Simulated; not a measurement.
Consider the redistribution: `C[BH][GaH2]` + `C[SiH2][AlH][CH2]O` → `C[BH][AlH][SiH2]C` + `O[CH2][GaH2]`.

Computed with an electronic-structure code on PBE0-D4/def2-TZVP structures; ΔE is electronic, products minus reactants. CCSD(T)/CBS is the MP2 limit (def2-TZVPP, def2-QZVPP) plus CCSD(T) − MP2 in def2-TZVPP, frozen cores. Functionals use def2-TZVPP. B3LYP here is the variant with VWN-RPA as its local correlation; programs differ in this. For Ga outer-core shells are correlated without core-valence functions, which leaves a few kJ/mol of doubt a bond. Scalar relativity is left out up to krypton. Each species was taken in one conformer, which may not be the lowest.

**Question.** Is it downhill or uphill in electronic energy at CCSD(T)/CBS, and by how much? (An estimate is asked.)

**Answer.** Computed: Uphill: ΔE = +30.5 kJ/mol.

**Question.** What do these levels give: PBE-D4, B3LYP-D4, ωB97X-V, B2PLYP, PBE, HF/def2-QZVPP? (An estimate is asked.)

**Answer.** Computed: PBE-D4 31.0, B3LYP-D4 33.1, ωB97X-V 30.2, B2PLYP 30.8, PBE 29.8, HF/def2-QZVPP 25.7 kJ/mol.

Largest T1 diagnostic among the species: 0.013.

Wall times of runs on species here: CCSD(T)/def2-TZVPP single point (4 runs), 3.2 s to 22 min each. They ran on 2 to 4 threads of various AMD EPYC, Arm Neoverse and Intel Xeon processors, plus one NVIDIA H100 GPU for one of the runs. Shared hosts and GPUs; development build.
